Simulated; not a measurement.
Mc, 115 electrons, occupied as [Rn] 5f14 6d9.5 7s2 7p3 7d0.5 (fractional occupations, a model configuration). All-electron calculation, scalar-relativistic Kohn-Sham, PBE, spin-polarised, spherical densities, point nucleus; open shells are filled with parallel spins first (spin-orbit coupling, left out, can overturn this in heavy ions). Program: a radial shooting solver on a logarithmic mesh with Libxc functionals.

Unscreened Slater integrals over Kohn-Sham orbitals (hartree). They are taken over the spin-up orbitals.

\begin{tabular}{lr}
integral & value \\ \hline
F0(7d,7d) & 0.083256 \\
F2(7d,7d) & 0.039204 \\
F4(7d,7d) & 0.024571 \\
F0(7d,7p) & 0.11431 \\
F2(7d,7p) & 0.025865 \\
G1(7d,7p) & 0.016808 \\
G3(7d,7p) & 0.010339 \\
F0(7d,7s) & 0.11604 \\
G2(7d,7s) & 0.0024158 \\
F0(7d,6d) & 0.11678 \\
F2(7d,6d) & 0.0090076 \\
F4(7d,6d) & 0.0026086 \\
G0(7d,6d) & 0.0011155 \\
G2(7d,6d) & 0.0014167 \\
G4(7d,6d) & 0.0011672 \\
F0(7p,7p) & 0.29792 \\
F2(7p,7p) & 0.16206 \\
F0(7p,7s) & 0.34594 \\
G1(7p,7s) & 0.16333 \\
F0(7p,6d) & 0.36503 \\
F2(7p,6d) & 0.12342 \\
G1(7p,6d) & 0.052964 \\
G3(7p,6d) & 0.042804 \\
F0(7s,7s) & 0.44726 \\
F0(7s,6d) & 0.50414 \\
G2(7s,6d) & 0.17201 \\
F0(6d,6d) & 0.61725 \\
F2(6d,6d) & 0.33087 \\
F4(6d,6d) & 0.22358 \\
\end{tabular}

Derived for the open shells (J is the average intra-shell exchange parameter used in DFT+U). 6d: Racah B = F2/49 - 5 F4/441 = 0.004218 hartree, C = 35 F4/441 = 0.01774 hartree, C/B = 4.21, F4/F2 = 0.676, J = (F2 + F4)/14 = 0.03960 hartree. 7p: J = F2/5 = 0.03241 hartree. 7d: Racah B = F2/49 - 5 F4/441 = 0.0005215 hartree, C = 35 F4/441 = 0.001950 hartree, C/B = 3.74, F4/F2 = 0.627, J = (F2 + F4)/14 = 0.004555 hartree.

The run behind this needed 0.5 s of wall time on one thread (processor not recorded).
